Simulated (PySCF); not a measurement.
**One molecule, a ladder of functionals, a line**

Molecule: `[C](C)(=O)[GeH2][F]`, C2H5FGeO.

Atom-mapped SMILES (the numbers label the heavy atoms): `[CH3:1][C:2](=[O:3])[GeH2:4][F:5]`. Each H is labelled by its parent atom.

GIAO shieldings (ppm, equivalent atoms averaged) in PySCF 2.14 on the PBE0-D3(BJ)/def2-SVP geometry, basis pcSseg-2, gas phase, non-relativistic:

| functional | exact exchange (%) | σ(C1) | σ(Ge4) | σ(F5) |
| --- | --- | --- | --- | --- |
| BLYP | 0 | 133.8 | 1341.8 | 398.7 |
| BP86 | 0 | 137.6 | 1350.9 | 402.5 |
| PBE | 0 | 137.8 | 1360.6 | 402.3 |
| B3LYP | 20 | 138.4 | 1392.1 | 414.9 |
| mPW1PW91 | 25 | 142.6 | 1418.7 | 420.8 |
| BHandHLYP | 50 | 144.4 | 1469.4 | 432.9 |
| HF | 100 | 153.9 | 1598.9 | 452.7 |

(1) Fit each shielding as a line in the percentage of exact exchange.

(2) What does the line predict for PBE0 (25 %), and what does the run give?

Results:

(1) σ(C1) = 136.4 + 0.17 x (rms 1.5 ppm); σ(Ge4) = 1350.1 + 2.47 x (rms 6.6 ppm); σ(F5) = 403.2 + 0.53 x (rms 3.0 ppm). The functionals also differ in their semilocal parts, which the line can't hold; Hartree–Fock has no correlation at all.

(2) σ(C1): 140.7 predicted, 143.1 computed; σ(Ge4): 1411.8 predicted, 1424.2 computed; σ(F5): 416.4 predicted, 421.2 computed ppm.

Time and hardware: 8 timed runs behind this (inputs of 10 atoms) took 49 to 83 s of wall time each (median 73 s), on one thread of Arm Neoverse N1. For example: HF/pcSseg-2 NMR shielding, 49 s; mPW1PW91/pcSseg-2 NMR shielding, 71 s; PBE/pcSseg-2 NMR shielding, 80 s; BLYP/pcSseg-2 NMR shielding, 83 s. This isn't a like-for-like benchmark. The hosts were shared with other jobs, which can slow a run.
